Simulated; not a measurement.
## BClH2OSi: structure from calculated spectroscopic constants

These gas-phase data were calculated for one isomer of BClH2OSi at B3LYP-D3(BJ)/def2-SVP (harmonic, unscaled wavenumbers; equilibrium rotational constants with average atomic masses):

```
rotational constants            : 10.74, 2.602, 2.134 GHz
all wavenumbers above 1500 cm⁻¹ : 2642, 2545
```

Candidates:

(1) `BO[Si]Cl`, a singlet
(2) `[SiH]OBCl`, a singlet
(3) `O=B[SiH2]Cl`, a singlet

Q: Which structure fits?

A: Candidate (1). The band at 2642 cm⁻¹ lies where the B–H stretch is expected; (3) has no mode between 2350 and 2900 cm⁻¹. 2 modes lie between 2350 and 2900 cm⁻¹, one for each B–H bond, while (2) has 1.

The same quantities for all candidates:

```
     rotational constants (GHz)  wavenumbers above 1500 cm⁻¹  E above the lowest, B3LYP-D3(BJ)/def2-SVP (kcal/mol)
(1)         10.74, 2.602, 2.134                   2642, 2545                                                   1.5
(2)         22.44, 1.761, 1.658                   2649, 1979                                                  12.2
(3)         10.44, 2.099, 1.785             2263, 2255, 2033                                                   0.0
```

Each candidate is one conformer. Programs: an electronic-structure code.

Cost: 6 timed runs behind this (inputs of 6 atoms) took 20 to 77 s of wall time each (median 59 s), on one thread of AMD EPYC 7R43 (Zen 3). Launch command: `dft run input.yaml --threads 1 --pin off --max-ram 2610MiB --events-out events.jsonl --progress --plain --runs-dir runs`. The hosts were shared, so the times are rough. The program was a development build.
